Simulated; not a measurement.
Results of a calculation; reference values are marked as such.
All-electron atom: Cm4+ in [Rn] 5f5 7p1 (not the ground configuration). Level of theory: scalar-relativistic Kohn-Sham, r2SCAN, spin-polarised, spherical densities, finite nucleus; open shells are filled with parallel spins first (spin-orbit coupling, left out, can overturn this in heavy ions); meta-GGA in the generalised Kohn-Sham scheme; Fermi nuclear charge, rms radius 5.8153 fm (a radial shooting solver on a logarithmic mesh with Libxc functionals).

Unscreened Slater integrals over Kohn-Sham orbitals (hartree). They are taken over the spin-up orbitals.

F0(7p,7p): 0.26518
F2(7p,7p): 0.14992
F0(7p,5f): 0.33593
F2(7p,5f): 0.071192
G2(7p,5f): 0.018059
G4(7p,5f): 0.016755
F0(7p,6p): 0.32349
F2(7p,6p): 0.098013
G0(7p,6p): 0.017099
G2(7p,6p): 0.024560
F0(7p,6s): 0.33051
G1(7p,6s): 0.030967
F0(5f,5f): 0.82278
F2(5f,5f): 0.41661
F4(5f,5f): 0.27443
F6(5f,5f): 0.20232
F0(5f,6p): 0.65432
F2(5f,6p): 0.29245
G2(5f,6p): 0.18065
G4(5f,6p): 0.13715
F0(5f,6s): 0.73826
G3(5f,6s): 0.22679
F0(6p,6p): 0.57867
F2(6p,6p): 0.31864
F0(6p,6s): 0.62443
G1(6p,6s): 0.39348
F0(6s,6s): 0.68974

Derived for the open shells (J is the average intra-shell exchange parameter used in DFT+U). 5f: F4/F2 = 0.659, F6/F2 = 0.486, J = (286 F2 + 195 F4 + 250 F6)/6435 = 0.03469 hartree. 7p: J = F2/5 = 0.02998 hartree.

The run behind this took 0.24 s of wall time on one thread (processor not recorded).
